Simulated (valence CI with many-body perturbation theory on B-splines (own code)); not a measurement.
Values are calculated unless marked as measured or tabulated.
## Energy levels of Og15+

Level of theory: relativistic CI+MBPT: three valence electrons over a frozen Dirac-Fock core [Rn] 5f14, a basis of 7 s, 7 p, 8 d, 6 f, 4 g, 1 h functions for each j, with the one-electron correlation potential Σ1, the two-electron term Σ2, the three-electron term Σ3, Breit, model QED; selected CI, second order for the rest, scaled by the run's own slope (own B-spline code, finite nucleus).

No measured spectrum was set against this ion. As an estimate, terms of the open shell hold to 2 to 4 % of their energy, and close levels can change places. The list stops below the first excitations out of the core. The start configuration was taken from a lighter ion of the sequence.

Levels 1 to 30 of 30, with energies above the lowest level, (6d3/2^3) J=3/2. "Leading %" is the weight of the configuration and term that name the level; weights of strongly mixed levels are sums over their largest components and can fall short, so below about 35 % the name and the second component can differ from the true leading terms, or belong to a minority configuration. In the jj column 3d3/2^4 stands for four electrons in 3d with j = 3/2.

```csv
No.,Configuration,Term,J,E (cm⁻¹),Leading %,Leading jj,g,Second component
1,6d³,⁴F,3/2,0,46,6d3/2^3 (98 %),0.720,38 % 6d³ ²D
2,6d³,⁴F,5/2,65739,83,6d3/2^2 6d5/2 (99 %),1.059,15 % 6d³ ²D
3,6d³,⁴P,3/2,72314,38,6d3/2^2 6d5/2 (98 %),1.186,32 % 6d³ ⁴F
4,6d³,²G,7/2,78401,49,6d3/2^2 6d5/2 (97 %),1.050,33 % 6d³ ⁴F
5,6d³,⁴P,1/2,78455,57,6d3/2^2 6d5/2 (99 %),1.812,42 % 6d³ ²P
6,6d³,²H,9/2,79143,46,6d3/2^2 6d5/2 (99 %),1.044,41 % 6d³ ²G
7,6d³,²D,5/2,105730,42,6d3/2^2 6d5/2 (95 %),1.258,35 % 6d³ ⁴P
8,6d³,⁴F,7/2,142730,65,6d3/2 6d5/2^2 (98 %),1.123,32 % 6d³ ²G
9,6d³,⁴F,9/2,148730,51,6d3/2 6d5/2^2 (98 %),1.141,41 % 6d³ ²H
10,6d³,⁴P,3/2,153330,41,6d3/2 6d5/2^2 (99 %),1.129,37 % 6d³ ²D
11,6d³,²P,1/2,155540,57,6d3/2 6d5/2^2 (99 %),1.522,43 % 6d³ ⁴P
12,6d³,⁴P,5/2,158620,40,6d3/2 6d5/2^2 (95 %),1.293,34 % 6d³ ²D
13,6d³,²H,11/2,160480,100,6d3/2 6d5/2^2 (100 %),1.090,
14,6d³,²D,5/2,168500,47,6d3/2 6d5/2^2 (97 %),1.099,39 % 6d³ ²F
15,6d³,²F,7/2,169680,78,6d3/2 6d5/2^2 (98 %),1.094,19 % 6d³ ²G
16,6d³,²D,3/2,192220,76,6d3/2 6d5/2^2 (94 %),0.901,18 % 6d³ ²P
17,6d³,²G,9/2,225270,50,6d5/2^3 (98 %),1.167,37 % 6d³ ⁴F
18,6d³,²D,3/2,239480,46,6d5/2^3 (94 %),1.126,38 % 6d³ ²P
19,6d³,²D,5/2,252700,60,6d5/2^3 (96 %),1.173,21 % 6d³ ²F
20,6d²7s,⁴F,3/2,297770,78,6d3/2^2 7s (98 %),0.500,20 % 6d²7s ²D
21,6d²7s,⁴F,5/2,305290,44,6d3/2^2 7s (97 %),1.041,28 % 6d²7s ²F
22,6d²7s,⁴P,1/2,328300,59,6d3/2^2 7s (96 %),2.207,27 % 6d²7s ²S
23,6d²7s,⁴F,7/2,372070,87,6d3/2 6d5/2 7s (98 %),1.221,11 % 6d²7s ²F
24,6d²7s,⁴F,5/2,377080,53,6d3/2 6d5/2 7s (98 %),1.111,18 % 6d²7s ²F
25,6d²7s,⁴P,3/2,384230,84,6d3/2 6d5/2 7s (99 %),1.569,9 % 6d²7s ²D
26,6d²7s,²F,5/2,388900,47,6d3/2 6d5/2 7s (99 %),1.186,38 % 6d²7s ⁴P
27,6d²7s,²G,9/2,389780,63,6d3/2 6d5/2 7s (96 %),1.192,37 % 6d²7s ⁴F
28,6d²7s,²P,3/2,396920,46,6d3/2 6d5/2 7s (95 %),1.087,31 % 6d²7s ²D
29,6d²7s,²G,7/2,397330,73,6d3/2 6d5/2 7s (99 %),0.955,26 % 6d²7s ²F
30,6d²7s,²P,1/2,402250,72,6d3/2 6d5/2 7s (96 %),1.194,25 % 6d²7s ⁴P
```

The ionisation energy to 6d² ³F2 of the next ion comes out as 274.07 eV. All 30 levels together are meant to be complete up to 418200 cm⁻¹.

Cost: the run behind this took 77 s on one thread of Arm Neoverse V2. The host was shared with other jobs.
